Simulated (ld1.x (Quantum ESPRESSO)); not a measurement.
## Logarithmic derivatives: berkelium, RRKJ

- Element: berkelium (Bk)
- Generator: ld1.x (Quantum ESPRESSO) 7.5
- Type: norm-conserving RRKJ (Kleinman–Bylander form)
- Functional: PBEsol
- Relativity: scalar-relativistic
- Frozen core: [Xe] 4f14 5d10
- Valence charge: 19
- Reference configuration: 5f9 6s2 6p6 6d0.5 7s1.5 7p0
- Partial waves: 6p (bound): rc 2.00 bohr; 6d (bound): rc 2.95 bohr; 5f (bound): rc 1.25 bohr; 6s (bound): rc 1.65 bohr
- Local potential: the s channel
- Core correction: Bessel-smoothed model core inside 1.25 bohr

Occupied shells without a wave of their own: 7s. They enter only through the test configuration that unscreens the potential, and ld1.x also counts them in the model core charge.

The phase is arctan(r·u′/u) with u = r·R(r), unwrapped; energies in Ry, scanned from -6 to 5 Ry. A pole is an energy at which the radial function vanishes at the test radius. The pseudo phase is shifted by a multiple of π to meet the all-electron one at the reference energy, and phase errors are pseudo minus all-electron; the curves can meet again beyond the range given. Levels narrower than the energy grid can be missing from the lists of poles.

| channel | radius (bohr) | reference energy (Ry) | poles, all-electron | poles, pseudo | unbroken range about the reference energy with phases within 0.05 rad | phase error 1 Ry above the reference energy (rad) |
| --- | --- | --- | --- | --- | --- | --- |
| s | 3.22 | -3.99 | -3.98, 1.57 | -3.98, 1.38 | below -0.5 | -0.000 |
| p | 3.22 | -1.74 | -1.63, 3.19 | -1.63, 3.04 | below 0.6 | -0.001 |
| d | 3.22 | -0.06 | 0.71 | 0.71 | below 2.3 | -0.001 |
| f | 3.22 | -0.25 | -0.21, 3.37 | -0.21, 3.40 | the whole range | +0.000 |

ld1.x takes every shell without a wave as core, so the model core holds the 7s electrons as well and exchange and correlation see them twice. This cancels in the reference configuration, but the file is broken for other ones, and its errors say nothing about a proper core correction.

Phases in the p channel:

```
E (Ry)  all-electron  pseudo
 -6.00         1.437   1.437
 -5.48         1.430   1.430
 -4.96         1.422   1.422
 -4.44         1.411   1.411
 -3.92         1.398   1.398
 -3.40         1.381   1.381
 -2.88         1.353   1.353
 -2.36         1.296   1.296
 -1.84         0.202   0.200
 -1.32        -1.732  -1.732
 -0.80        -1.830  -1.830
 -0.28        -1.942  -1.944
  0.24        -2.188  -2.200
  0.76        -3.090  -3.159
  1.28        -4.193  -4.228
  1.80        -4.495  -4.512
  2.32        -4.613  -4.626
  2.84        -4.679  -4.692
  3.36        -4.727  -4.742
  3.88        -4.769  -4.788
  4.40        -4.813  -4.844
  4.92        -4.870  -4.931
```

Cost: the calculation behind this took 2.8 s of wall time on one thread (processor not recorded).
